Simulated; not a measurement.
`[CH3][Nb]([OH])([F])=[S]` + HCl → `[CH3][Nb]([F])(=[S])[Cl]` + H₂O  (ligand exchange at the Nb–O bond)

Isolated molecules relaxed with PBE0-D4/def2-TZVP; ΔE leaves out vibrations. CCSD(T)/CBS adds triple-zeta CCSD(T) − MP2 to the extrapolated MP2 energy (def2 sets, frozen cores). This one scheme is used for every species. DFT in def2-TZVPP. B3LYP here is the variant with VWN-RPA as its local correlation; programs differ in this. HSE06 is defined as in plane-wave codes. def2 core potentials past Kr. For Nb outer-core shells are correlated without core-valence functions, which leaves a few kJ/mol of doubt a bond. Each species was taken in one conformer, which may not be the lowest.

`[CH3][Nb]([OH])([F])=[S]`:

Z-matrix (Å, degrees):
```
C
Nb 1 2.132
H 1 1.097 2 108.5
H 1 1.093 2 111.4 3 120.1
H 1 1.094 2 110.2 3 -119.6
O 2 1.871 1 106.3 3 -61.4
F 2 1.864 1 108.0 3 62.0
S 2 2.138 1 104.4 3 -178.5
H 6 0.959 2 132.3 1 -114.6
```

HCl:

Cartesian coordinates in Å:
```
Cl -0.469 0.002 0.435
H 0.469 -0.002 -0.435
```

`[CH3][Nb]([F])(=[S])[Cl]`:

```xyz
8

C    -0.943    0.139    0.621
Nb    0.754   -0.119   -0.621
F     0.191    0.051   -2.378
S     2.014    1.504   -0.078
Cl    1.708   -2.106   -0.054
H    -1.419    1.105    0.433
H    -1.651   -0.669    0.401
H    -0.654    0.095    1.675
```

H₂O:

```xyz
3

O     0.185    0.341   -0.029
H    -0.342   -0.096   -0.701
H     0.157   -0.245    0.730
```

| level | ΔE (kJ/mol) | difference from CCSD(T)/CBS |
| --- | --- | --- |
| LDA (SPW92) | -12.9 | 10.6 |
| PBE-D4 | -18.3 | 5.2 |
| r2SCAN-D4 | -18.0 | 5.5 |
| r2SCAN0-D4 | -20.3 | 3.2 |
| HSE06-D4 | -21.3 | 2.2 |
| CAM-B3LYP-D4 | -9.9 | 13.6 |
| B3LYP | -14.4 | 9.1 |
| r2SCANh | -18.6 | 4.9 |
| HSE06 | -19.8 | 3.7 |
| RPA@PBE/def2-TZVPP | -16.5 | 7.0 |
| HF/def2-TZVPP | -14.2 | 9.3 |
| MP2/def2-TZVPP | -32.2 | -8.7 |
| SCS-MP2/def2-TZVPP | -26.2 | -2.7 |
| HF/def2-QZVPP | -15.5 | 8.0 |
| MP2/def2-QZVPP | -35.1 | -11.6 |
| HF/CBS(def2) | -15.7 | 7.8 |
| CCSD(T)/CBS | -23.5 | 0 |

**Question.** What do rigid-rotor, harmonic-oscillator terms from PBE0-D4/def2-TZVP frequencies (298.15 K, 1 bar) make of the CCSD(T)/CBS value? (An estimate is asked.)

**Answer.** The program gave: ΔZPE = +6.9 kJ/mol, ΔH = -15.8 kJ/mol, ΔS = 8 J/(mol·K), ΔG = -18.0 kJ/mol.

Largest T1 diagnostic among the species: 0.023, so the coupled-cluster value is less sure than usual.

Leaving LDA and LC-ωPBE aside and taking each functional with its dispersion term where it has one, the values, not all of them listed here, spread over 15.2 kJ/mol, from PBE-QIDH to CAM-B3LYP-D4. LDA lies +3.9 kJ/mol from PBE without D4. In def2-TZVPP, CCSD(T) changes the Hartree–Fock value by −5.0 kJ/mol (the triples alone add −2.7 kJ/mol) and MP2 changes it by −18.0 kJ/mol.

CCSD(T)/CBS has its own doubt, a few kJ/mol and more with outer-core shells, so smaller differences from it don't rank the levels.

Wall times of runs on species here (2 to 9 atoms): PBE-D4/def2-TZVPP single point (4 runs), 0.25 to 3.1 s each on 2 to 4 threads; CAM-B3LYP-D4/def2-TZVPP single point (4 runs), 0.25 to 4.5 s each on 2 to 4 threads; CCSD(T)/def2-QZVPP single point (2 runs), 0.95 to 1.4 s each on 2 threads; HSE06-D4/def2-TZVPP single point, 1.5 s on 4 threads; MP2/def2-QZVPP single point (2 runs), 7 to 19 s each on 4 threads; CCSD(T)/def2-TZVPP single point (4 runs), 0.25 s to 4.5 min each on 2 to 4 threads. The processor was Arm Neoverse V1 (where recorded). Some hosts were shared, so the times are rough. The program was a development build.
